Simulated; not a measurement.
Cf3+, configuration [Rn] 5f9. Method: non-relativistic Kohn-Sham, PBEsol, spin-unpolarised, spherical densities, point nucleus; relativity is left out, which matters for an element this heavy; computed with a radial shooting solver on a logarithmic mesh with Libxc functionals.

Radial electron density D(r) = 4 pi r^2 rho(r):

r (bohr)  D(r) (e/bohr)
0.002581          34.37
0.002981          42.39
0.00347           52.23
0.004008          62.74
0.004629          74.18
0.005388          86.79
0.006223          98.61
0.007245          110.0
0.008367          118.8
0.009662          124.8
0.01125           127.5
0.01299           126.7
0.015             123.6
0.01747           120.0
0.02017           118.9
0.0233            122.9
0.02712           133.8
0.03132           149.7
0.03646           167.9
0.04211           180.7
0.04863           184.4
0.05661           177.7
0.06538           166.6
0.07551           159.6
0.0879            163.3
0.1015            174.6
0.1182            182.0
0.1365            173.4
0.1576            151.0
0.1835            128.8
0.2119            124.3
0.2448            133.6
0.2849            137.9
0.3291            121.0
0.38              88.62
0.4424            58.64
0.5109            47.22
0.5948            47.90
0.6869            47.71
0.7933            40.78
0.9236            29.70
1.067             20.98
1.232             15.61
1.434             12.02
1.656             8.968
1.913             5.900
2.227             3.148
2.572             1.415
2.994            0.4803
3.457            0.1351
3.993           0.02886
4.648          0.004001
5.368         0.0004232

D(r) has 5 maxima, at r = 0.0116, 0.0475, 0.118, 0.274, 0.639 bohr, and minima at 0.0195, 0.0780, 0.204, 0.536 bohr, inside which lie 1.90, 11.43, 31.15, 62.24 electrons.

Timing: the run behind this needed 0.15 s on one thread (processor not recorded).
